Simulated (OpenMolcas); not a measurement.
Ag3+: moving the ligands

Ag3+ with 6 ligands (hydrogen cyanide (N-bound)) in octahedral coordination (Oh) at 2.13 Å. Ligand basis ANO-RCC-VDZP.

- Program: OpenMolcas 26.06
- Method: CASSCF
- Basis: ANO-RCC-VDZP [6s5p3d1f]
- Scalar Hamiltonian: DKH2, point nucleus
- Active space: 8 electrons in 5 orbitals (4d)
- State averaging: 2S+1 = 3 even, 10 roots; 2S+1 = 1 even, 15 roots
- Spin-orbit coupling: state interaction with AMFI integrals over the reference wave functions

Runs around this geometry, states (labels of O, the rotations of Oh). Energies in cm-1 above the lowest state or level, χT in cm3 K/mol; 10Dq and B are least-squares fits to the states below 45000 cm-1, weighted by degeneracy, with a free offset, and given where the rms deviation is under 5 % of |10Dq| (or 100 cm-1) and under 700 cm-1.

```json
{"R (Å)": "2.1", "Ground state": "3A2", "First state of that spin": "3T2 23194", "10Dq": "22665", "B (rms of fit)": "801 (174)", "First gap with spin-orbit (degeneracies)": "11410 (3, 2)", "χT at 300 K": "1.199", "First state of another spin": "1E 11613"}
{"R (Å)": "2.13", "Ground state": "3A2", "First state of that spin": "3T2 21540", "10Dq": "21075", "B (rms of fit)": "803 (154)", "First gap with spin-orbit (degeneracies)": "11351 (3, 2)", "χT at 300 K": "1.217", "First state of another spin": "1E 11595"}
{"R (Å)": "2.24", "Ground state": "3A2", "First state of that spin": "3T2 16549", "10Dq": "16302", "B (rms of fit)": "848 (178)", "First gap with spin-orbit (degeneracies)": "11009 (3, 2)", "χT at 300 K": "1.289", "First state of another spin": "1E 11506"}
```

Taking |10Dq| as R^-n, n = -ln(16302 / 22665) / ln(2.24 / 2.1) = 5.1 between the shortest and longest distance. The point-charge formula for a cubic d site gives n = 5.

Without dynamic correlation the repulsion within the d shell is too large (B by tens of per cent), so at a given field states of lower spin stand too high. Real 4d8 and 5d8 ions are as a rule square planar and diamagnetic. With metal d orbitals alone the field can be off either way by tens of per cent. Ligand-to-metal charge-transfer states are missing. With no ligand orbital active B as a rule stays too high, so bands that hang on it stand too high and its fall with covalency is understated. No π* orbital is active, which lowers the field, and the bond length is a model value, so 10Dq can be off either way by tens of per cent, and charge-transfer states below the high d-d states are missing. The least metal-like active orbital is 71 % on the metal (Löwdin) and no ligand orbital is active, so the numbers are rough (holds for R = 2.1; R = 2.13). The least metal-like active orbital is 72 % on the metal (Löwdin) and no ligand orbital is active, so the numbers are rough (holds for R = 2.24). No measured value stands beside these numbers; the geometry was imposed, not optimised, and the real ion may take another.

Time and hardware: 3 timed runs behind this (inputs of 19 atoms) took 48 s to 1.7 min of wall time each, on one thread of AMD EPYC 9R45 (Zen 5) or Arm Neoverse V1. Launch command: `OMP_NUM_THREADS=1 MOLCAS_MEM=2457 MOLCAS_PROJECT=a pymolcas a.inp > a.log`. The hosts were shared with other jobs.
